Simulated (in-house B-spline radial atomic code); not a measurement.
Ionisation energies with and without relativity, with size and susceptibility from the Dirac run. Dirac energy differences include first-order Breit, QED and recoil terms. NIST's values go from ground level to ground level; the uncertainty of those that are theory runs from under 0.1 % in few-electron ions to several per cent in heavy many-electron ones. Computed with a B-spline radial code for spherical atoms: non-relativistic Hartree-Fock and Dirac-Hartree-Fock, averages of the configuration (point nuclei without relativity, finite nuclei with it).

For ions that NIST doesn't list, the configuration is carried over from the isoelectronic series.

| ion | configuration | configuration after | ionisation non-relativistic (eV) | ionisation Dirac Breit and QED (eV) | tabulated value (eV) | tabulated kind | radius at density 0.001 (bohr) | diamagnetic susceptibility (10⁻⁶ cm³/mol) |
| --- | --- | --- | --- | --- | --- | --- | --- | --- |
| F4+ | [He] 2s2 2p1 | [He] 2s2 | 114.09 | 114.09 | 114.249 | semi-empirical | 2.064 | -1.9504 |
| Si4+ | [He] 2s2 2p6 | [He] 2s2 2p5 | 165.42 | 165.39 | 166.767 | measured | 1.769 | -2.2857 |
| Mn4+ | [Ar] 3d3 | [Ar] 3d2 | 70.27 | 69.93 | 72.41 | semi-empirical | 2.498 | -8.6691 |
| Ni4+ | [Ar] 3d6 | [Ar] 3d5 | ? | ? | ? | semi-empirical | ? | ? |
| Zn4+ | [Ar] 3d8 | [Ar] 3d7 | ? | ? | ? | semi-empirical | ? | ? |
| I4+ | [Kr] 4d10 5s2 5p1 | [Kr] 4d10 5s2 | 49.16 | 49.53 | 51.52 | measured | 3.42 | -23.14 |
| Xe4+ | [Kr] 4d10 5s2 5p2 | [Kr] 4d10 5s2 5p1 | 52.27 | 52.67 | 54.1 | semi-empirical | 3.452 | -24.607 |
| Hf4+ | [Xe] 4f14 | [Xe] 4f13 | 72.89 | 65.52 | 68.37 | semi-empirical | 2.874 | -22.629 |
| Rn4+ | [Xe] 4f14 5d10 6s2 6p2 | [Xe] 4f14 5d10 6s2 6p1 | 48.14 | 49.49 | 52.9 | tabulated theory | 3.576 | -33.664 |
| Am4+ | [Rn] 5f5 | [Rn] 5f4 | ? | ? | ? | tabulated theory | ? | ? |
| No4+ | [Rn] 5f12 | [Rn] 5f11 | 71.72 | 59.90 | 60 | tabulated theory | 3.101 | -34.393 |
| Lv4+ | [Rn] 5f14 6d10 7s2 | [Rn] 5f14 6d10 7s1 | 45.52 | 60.57 | - | - | 3.339 | -41.677 |

(1) Fill in the row of Ni4+.

(2) Fill in the row of Zn4+.

(3) Fill in the row of Am4+.

Answers

(1) ionisation non-relativistic (eV): 78.54; ionisation Dirac Breit and QED (eV): 78.10; tabulated value (eV): 76.06; radius at density 0.001 (bohr): 2.419; diamagnetic susceptibility (10⁻⁶ cm³/mol): -8.6128.

(2) ionisation non-relativistic (eV): 83.84; ionisation Dirac Breit and QED (eV): 83.31; tabulated value (eV): 82.6; radius at density 0.001 (bohr): 2.359; diamagnetic susceptibility (10⁻⁶ cm³/mol): -8.4729.

(3) ionisation non-relativistic (eV): 58.61; ionisation Dirac Breit and QED (eV): 49.75; tabulated value (eV): 50; radius at density 0.001 (bohr): 3.326; diamagnetic susceptibility (10⁻⁶ cm³/mol): -36.873.

Time and hardware: 48 timed runs behind this took 0.02 to 2.2 s of wall time each (median 0.25 s), on one thread (processor not recorded).
